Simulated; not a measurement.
Question: Charge is removed step by step from the 3s down level of Ti+, starting from [Ne] 3s(up 1, down 1) 3p6 3d2 4s1. Code: a radial shooting solver on a logarithmic mesh with Libxc functionals. Model: scalar-relativistic Kohn-Sham, r2SCAN, spin-polarised, spherical densities, finite nucleus; open shells are filled with parallel spins first; meta-GGA in the generalised Kohn-Sham scheme; Fermi nuclear charge, rms radius 3.5921 fm. At the starting occupation the eigenvalue is -70.684 eV. Estimate the energy to remove one whole electron from this level, the eigenvalue at the end, and how far E(n) bends from a straight line.

Answer: Delta-SCF 77.868 eV; final eigenvalue -85.408 eV; the deviation from the straight line is -1.848 eV at 0.5 electron removed, the largest on the grid computed. Slater's transition state (half an electron removed) gives 77.799 eV. Integrating minus the eigenvalue over the occupation (Janak's theorem) gives 77.881 eV. In this scalar-relativistic scheme the density is built from large components alone, so the theorem holds only approximately. The mean slope of the eigenvalue, de/dn, is 14.7 eV per electron.

Timing: 9 timed runs behind this took 0.09 to 0.11 s of wall time each (median 0.09 s), on one thread (processor not recorded).
